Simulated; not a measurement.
Program: an electronic-structure code. Geometries: PBE0-D4/def2-TZVP. ΔE: electronic, gas phase. CCSD(T)/CBS is the MP2 limit (def2-TZVPP, def2-QZVPP) plus CCSD(T) − MP2 in def2-TZVPP, frozen cores. This one scheme is used for every species. DFT in def2-TZVPP. B3LYP here is the variant with VWN-RPA as its local correlation; programs differ in this. For Se outer-core shells are correlated without core-valence functions, which leaves a few kJ/mol of doubt a bond. Scalar relativity is left out up to krypton. One conformer a species, not always the lowest.

Reaction (ligand exchange at the Si–C bond): `F[SiH2][CH2][AlH2]` + `B[SeH]` → `B[Se][SiH2]F` + `[CH3][AlH2]`

Problem. Is it downhill or uphill in electronic energy at CCSD(T)/CBS, and by how much? (An estimate is asked.)

Solution. The program gave: Downhill: ΔE = -36.7 kJ/mol.

Problem. What do these levels give: PBE-D4, B3LYP-D4, ωB97X-V, B2PLYP, PBE0, B3LYP, HF/def2-TZVPP, SCS-MP2/def2-TZVPP, HF/def2-QZVPP, MP2/def2-QZVPP, SCS-MP2/def2-QZVPP, CCSD/CBS(def2)? (An estimate is asked.)

Solution. The calculation gave: PBE-D4 -37.7, B3LYP-D4 -37.2, ωB97X-V -34.5, B2PLYP -36.0, PBE0 -36.6, B3LYP -35.7, HF/def2-TZVPP -36.4, SCS-MP2/def2-TZVPP -35.3, HF/def2-QZVPP -36.2, MP2/def2-QZVPP -39.3, SCS-MP2/def2-QZVPP -37.3, CCSD/CBS(def2) -36.4 kJ/mol.

Largest T1 diagnostic among the species: 0.013.

Wall times of runs on species here (5 to 10 atoms): PBE0-D4/def2-TZVPP single point (4 runs), 1.2 to 4.3 s each on 2 to 4 threads; CCSD(T)/def2-QZVPP single point (2 runs), 3.2 to 6.2 min each on 2 threads. They ran on Arm Neoverse V1 or Intel Xeon Platinum 8581C (where recorded). Some hosts were shared, and the program was a development build.
